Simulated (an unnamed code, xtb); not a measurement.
## Two isomers of C3H4B

Structure X: `[CH2]C1=CB1`, a doublet. Structure Y: `B1[CH]C=C1`, a doublet. Both are isolated molecules in the gas phase, relaxed with B3LYP-D3(BJ)/def2-SVP; the shapes shown needn't be the lowest conformers.

X (Å):

```csv
atom,x (Å),y (Å),z (Å)
C,-0.9769,-0.4165,0.8491
C,-1.2671,-0.3837,-0.4985
C,-2.0345,0.3423,-1.4322
B,-0.3265,-1.4330,-0.0005
H,-1.2382,0.1305,1.7577
H,0.3939,-2.3696,-0.1617
H,-2.6576,1.1878,-1.1207
H,-2.0275,0.0786,-2.4935
```

Y (Å):

```tsv
atom	x (Å)	y (Å)	z (Å)
C	-1.2706	-0.4134	0.7352
C	-1.3944	-1.2222	-0.4207
C	-1.7171	-0.2508	-1.3994
B	-1.1115	0.7056	-0.3330
H	-1.0322	-0.6904	1.7612
H	-1.1511	-2.2890	-0.5529
H	-0.4249	1.6923	-0.4015
H	-1.9159	-0.3685	-2.4638
```

Problem. Which of the two would you expect CCSD(T)/def2-SVP electronic energies to favour?

Solution. Too close to call at this level: CCSD(T)/def2-SVP gives E(Y) − E(X) = −1.86 kcal/mol.

Level by level:

```json
{"level": "GFN2-xTB", "geometry": "GFN2-xTB", "E(Y) − E(X) (kcal/mol)": "+0.69", "departure from the last row (kcal/mol)": "+2.55", "job, with rough time for the two": "optimisation"}
{"level": "HF/STO-3G", "geometry": "GFN2-xTB", "E(Y) − E(X) (kcal/mol)": "−11.13", "departure from the last row (kcal/mol)": "−9.27", "job, with rough time for the two": "single point, 0.48 s"}
{"level": "r2SCAN-D4/def2-SVP", "geometry": "GFN2-xTB", "E(Y) − E(X) (kcal/mol)": "−2.55", "departure from the last row (kcal/mol)": "−0.69", "job, with rough time for the two": "single point, 6.9 s"}
{"level": "B3LYP-D3(BJ)/def2-SVP", "geometry": "B3LYP-D3(BJ)/def2-SVP", "E(Y) − E(X) (kcal/mol)": "+0.41", "departure from the last row (kcal/mol)": "+2.27", "job, with rough time for the two": "optimisation, 1.7 min"}
{"level": "HF/def2-SVP", "geometry": "B3LYP-D3(BJ)/def2-SVP", "E(Y) − E(X) (kcal/mol)": "+0.48", "departure from the last row (kcal/mol)": "+2.34", "job, with rough time for the two": "part of the CCSD(T) run"}
{"level": "MP2/def2-SVP", "geometry": "B3LYP-D3(BJ)/def2-SVP", "E(Y) − E(X) (kcal/mol)": "+1.54", "departure from the last row (kcal/mol)": "+3.40", "job, with rough time for the two": "part of the CCSD(T) run"}
{"level": "CCSD(T)/def2-SVP", "geometry": "B3LYP-D3(BJ)/def2-SVP", "E(Y) − E(X) (kcal/mol)": "−1.86", "departure from the last row (kcal/mol)": "", "job, with rough time for the two": "single point, 19 s"}
```

As drawn, both hold the same kinds of bond in the same numbers. Structure X has a 3-membered ring, Y a 4-membered ring.

GFN2-xTB, MP2/def2-SVP put the two in the other order. B3LYP-D3(BJ)/def2-SVP, HF/def2-SVP find them nearly level. The largest departure from CCSD(T)/def2-SVP is that of HF/STO-3G, 9.27 kcal/mol. MP2 in a larger basis moves the difference by −0.9 kcal/mol, a step that isn't added because spin contamination makes open-shell MP2 unreliable in this search.

With harmonic frequencies from B3LYP-D3(BJ)/def2-SVP (ideal gas, rigid rotor, one conformer each, 298.15 K, 1 atm): on the last row, ΔE + ΔZPE = −1.40, ΔH = −1.73, ΔG = −1.03 kcal/mol.

Open shells are spin-unrestricted, with notable spin contamination under HF/STO-3G, HF/def2-SVP, MP2/def2-SVP, CCSD(T)/def2-SVP. The correlated steps freeze 4 core orbitals. Programs: unnamed code, xtb 6.7.1; the last row on 1 thread of Intel(R) Xeon(R) Platinum 8175M CPU @ 2.50GHz (Skylake/Cascade Lake) on a shared host.

Wall-clock times with 8 atoms in the input: unnamed code (12 runs), 0.24 s to 2.3 min each. They ran on one thread of Intel Xeon Platinum 8175M (Skylake/Cascade Lake). The machines were shared, so the times are rough. The unnamed code was a development build.
